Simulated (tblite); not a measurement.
Record of a relaxation.

Species: C5H10NOSi (doublet state).
Numbering: `[N:1]=[CH:2][C@@H:3]1[CH2:4][CH2:5][CH2:6][Si@H:7]1[OH:8]` (hydrogens: H9 on C2; H10 on C3; H11, H12 on C4; H13, H14 on C5; H15, H16 on C6; H17 on Si7; H18 on O8)
Bond orders are those of one Lewis drawing.

Computed with GFN2-xTB (tblite), gas phase: L-BFGS steps from a force-field or distance-geometry start until the largest atomic force falls under 0.01 eV/Å. 5 of its 112 geometries are shown.

Step 0: E = -665.0549 eV, largest atomic force 4.183 eV/Å
```
atom  x, y, z in Å  |  force x, y, z in eV/Å
N1     -0.581    3.365    0.263    1.634  -2.707   0.306
C2      0.080    2.291    0.418   -1.976   3.659  -0.453
C3     -0.166    1.041   -0.353    0.294   0.377  -0.961
C4     -1.251    0.230    0.295   -1.680   0.347   0.055
C5     -0.988   -1.229    0.062   -0.294  -1.266  -0.582
C6      0.402   -1.559    0.554    0.888   0.575  -0.250
Si7     1.302   -0.099   -0.249    2.280  -0.469  -0.756
O8      1.967   -0.490   -1.754   -1.866  -0.993   0.651
H9      0.869    2.310    1.173   -0.013  -0.306   0.035
H10    -0.449    1.276   -1.402    0.076   0.157   0.563
H11    -1.267    0.462    1.362   -0.108  -0.187   0.077
H12    -2.244    0.501   -0.129    0.412  -0.045   0.399
H13    -1.709   -1.869    0.583   -0.222   0.145  -0.374
H14    -0.996   -1.436   -1.052   -0.401   0.091   1.060
H15     0.480   -1.551    1.648   -0.114  -0.276  -0.426
H16     0.815   -2.466    0.119   -0.325  -0.350   0.460
H17     2.347    0.404    0.646    0.127   0.036  -0.288
H18     1.379   -1.175   -2.195    1.287   1.212   0.486
```

Step 28: E = -665.6801 eV, largest atomic force 0.176 eV/Å
```
atom  x, y, z in Å  |  force x, y, z in eV/Å
N1     -0.471    3.380   -0.003    0.121   0.076   0.007
C2      0.003    2.331    0.395   -0.005   0.046   0.006
C3     -0.137    1.013   -0.334    0.005   0.007  -0.055
C4     -1.275    0.243    0.350   -0.003  -0.063   0.009
C5     -1.053   -1.246    0.113    0.105  -0.125   0.006
C6      0.394   -1.571    0.506    0.101   0.057  -0.011
Si7     1.396   -0.142   -0.272    0.054  -0.082   0.097
O8      2.090   -0.486   -1.698    0.058   0.073  -0.014
H9      0.515    2.225    1.360   -0.004   0.052   0.017
H10    -0.425    1.253   -1.360   -0.036  -0.044  -0.079
H11    -1.256    0.434    1.426    0.005   0.022   0.025
H12    -2.240    0.576   -0.033   -0.050  -0.032   0.048
H13    -1.766   -1.847    0.678   -0.054   0.000  -0.005
H14    -1.193   -1.450   -0.951   -0.053  -0.103  -0.018
H15     0.489   -1.554    1.595   -0.054  -0.056  -0.119
H16     0.696   -2.567    0.174   -0.102   0.139   0.036
H17     2.538    0.373    0.463   -0.009   0.020   0.024
H18     1.687   -0.961   -2.420   -0.080   0.015   0.026
```

Step 56: E = -665.7694 eV, largest atomic force 0.045 eV/Å
```
atom  x, y, z in Å  |  force x, y, z in eV/Å
N1      0.221    3.375   -0.359   -0.008  -0.026   0.023
C2      0.048    2.337    0.261   -0.018   0.040  -0.011
C3     -0.206    0.976   -0.323   -0.014   0.001   0.005
C4     -1.294    0.201    0.424    0.005  -0.013   0.007
C5     -1.076   -1.293    0.173   -0.012   0.019  -0.003
C6      0.397   -1.615    0.451   -0.026  -0.003  -0.001
Si7     1.376   -0.119   -0.218    0.005  -0.021  -0.003
O8      2.134   -0.326   -1.637    0.000  -0.004  -0.005
H9      0.091    2.311    1.361   -0.010   0.012  -0.027
H10    -0.500    1.119   -1.367    0.007  -0.015  -0.014
H11    -1.213    0.397    1.497    0.022  -0.019  -0.001
H12    -2.291    0.510    0.104    0.013  -0.005   0.018
H13    -1.743   -1.891    0.798    0.011   0.021  -0.014
H14    -1.310   -1.519   -0.871    0.004   0.011   0.008
H15     0.545   -1.722    1.524    0.002   0.002   0.012
H16     0.678   -2.567    0.004    0.005   0.002  -0.010
H17     2.446    0.403    0.612    0.009  -0.012   0.013
H18     1.687   -0.569   -2.445    0.006   0.008   0.004
```

Step 83: E = -665.7756 eV, largest atomic force 0.028 eV/Å
```
atom  x, y, z in Å  |  force x, y, z in eV/Å
N1      0.240    3.352   -0.468    0.003   0.014   0.008
C2      0.028    2.353    0.203   -0.010   0.010  -0.013
C3     -0.201    0.962   -0.314   -0.024  -0.005   0.011
C4     -1.268    0.199    0.470   -0.003  -0.020   0.019
C5     -1.085   -1.289    0.171   -0.012   0.007   0.009
C6      0.386   -1.640    0.426   -0.017  -0.001  -0.005
Si7     1.381   -0.133   -0.194   -0.013  -0.007  -0.009
O8      2.164   -0.315   -1.603    0.002   0.011   0.016
H9      0.001    2.400    1.303    0.015  -0.014  -0.015
H10    -0.504    1.052   -1.362   -0.003  -0.008  -0.002
H11    -1.123    0.361    1.542    0.009   0.015   0.005
H12    -2.275    0.534    0.215    0.013  -0.001  -0.017
H13    -1.755   -1.892    0.787    0.006   0.002  -0.006
H14    -1.335   -1.476   -0.876    0.010  -0.005   0.012
H15     0.540   -1.786    1.494   -0.005   0.000   0.013
H16     0.652   -2.580   -0.054    0.004   0.005  -0.021
H17     2.426    0.367    0.682    0.012  -0.005   0.000
H18     1.719   -0.463   -2.434    0.012   0.001  -0.005
```

Step 111: E = -665.7783 eV, largest atomic force 0.010 eV/Å
```
atom  x, y, z in Å  |  force x, y, z in eV/Å
N1      0.184    3.345   -0.540   -0.001  -0.002   0.005
C2      0.023    2.355    0.158    0.001   0.007  -0.007
C3     -0.209    0.951   -0.320    0.001   0.001   0.000
C4     -1.262    0.204    0.498    0.002  -0.001   0.001
C5     -1.103   -1.285    0.191   -0.003   0.001   0.000
C6      0.370   -1.657    0.396   -0.003  -0.002  -0.002
Si7     1.374   -0.138   -0.181   -0.003  -0.004  -0.002
O8      2.217   -0.277   -1.559    0.000  -0.005   0.004
H9      0.057    2.418    1.256   -0.003  -0.003  -0.001
H10    -0.529    1.009   -1.365    0.002   0.002   0.001
H11    -1.083    0.368    1.564   -0.003   0.003  -0.001
H12    -2.271    0.551    0.266    0.003  -0.004   0.002
H13    -1.761   -1.885    0.822    0.002   0.005   0.005
H14    -1.387   -1.465   -0.849    0.004  -0.002  -0.001
H15     0.549   -1.848    1.454   -0.002  -0.005  -0.001
H16     0.616   -2.579   -0.129    0.004   0.002  -0.004
H17     2.388    0.344    0.743    0.002   0.004  -0.003
H18     1.818   -0.405   -2.417   -0.002   0.002   0.003
```

**Question.** Summarise the path.

**Answer.** The energy falls by 16.68 kcal/mol from step 0 to step 111; nine tenths of that is first reached at step 35. It falls at every step. The largest force goes from 4.183 to 0.010 eV/Å. Among the bonds Si7–O8 changes most, from 1.691 to 1.622 Å; the atoms move by 0.467 Å rms after alignment.

**Question.** Follow the three bonds and two angles with the largest change from start to end.

**Answer.** 
| step | E above end (kcal/mol) | largest force (eV/Å) | Si7–O8 (Å) | C3–Si7 (Å) | O8–H18 (Å) | Si7–O8–H18 (°) | C5–C6–Si7 (°) |
| --- | --- | --- | --- | --- | --- | --- | --- |
| 0 | 16.68 | 4.183 | 1.691 | 1.862 | 1.004 | 108.6 | 97.5 |
| 5 | 5.70 | 0.451 | 1.621 | 1.905 | 0.960 | 117.6 | 101.8 |
| 10 | 4.17 | 0.363 | 1.631 | 1.927 | 0.956 | 119.4 | 102.0 |
| 14 | 3.35 | 0.146 | 1.625 | 1.919 | 0.954 | 120.1 | 103.0 |
| 19 | 3.01 | 0.125 | 1.627 | 1.922 | 0.955 | 121.5 | 103.4 |
| 24 | 2.64 | 0.139 | 1.626 | 1.922 | 0.955 | 125.2 | 103.8 |
| 29 | 2.17 | 0.148 | 1.623 | 1.922 | 0.953 | 125.7 | 103.5 |
| 34 | 1.71 | 0.199 | 1.626 | 1.932 | 0.956 | 122.6 | 104.4 |
| 39 | 1.13 | 0.153 | 1.624 | 1.927 | 0.954 | 123.5 | 104.9 |
| 43 | 0.73 | 0.365 | 1.622 | 1.927 | 0.955 | 124.5 | 105.7 |
| 48 | 0.43 | 0.130 | 1.623 | 1.923 | 0.955 | 123.8 | 105.5 |
| 53 | 0.23 | 0.070 | 1.622 | 1.929 | 0.954 | 123.3 | 105.4 |
| 58 | 0.20 | 0.040 | 1.622 | 1.928 | 0.954 | 123.8 | 105.3 |
| 63 | 0.15 | 0.064 | 1.622 | 1.930 | 0.955 | 124.1 | 105.3 |
| 68 | 0.11 | 0.036 | 1.622 | 1.929 | 0.954 | 124.1 | 105.4 |
| 72 | 0.10 | 0.030 | 1.622 | 1.930 | 0.954 | 123.9 | 105.5 |
| 77 | 0.09 | 0.056 | 1.622 | 1.929 | 0.955 | 123.6 | 105.4 |
| 82 | 0.07 | 0.030 | 1.622 | 1.928 | 0.954 | 123.3 | 105.4 |
| 87 | 0.05 | 0.025 | 1.622 | 1.928 | 0.955 | 123.4 | 105.3 |
| 92 | 0.04 | 0.025 | 1.622 | 1.928 | 0.954 | 123.7 | 105.3 |
| 97 | 0.03 | 0.036 | 1.622 | 1.928 | 0.955 | 123.6 | 105.4 |
| 101 | 0.01 | 0.029 | 1.622 | 1.928 | 0.954 | 123.3 | 105.6 |
| 106 | 0.00 | 0.022 | 1.621 | 1.926 | 0.954 | 123.7 | 105.7 |
| 111 | 0.00 | 0.010 | 1.622 | 1.927 | 0.954 | 123.9 | 105.7 |

The cost below is that of the whole relaxation. Hardware: Arm Neoverse V1, one thread (shared host). Cost: 0.86 s.
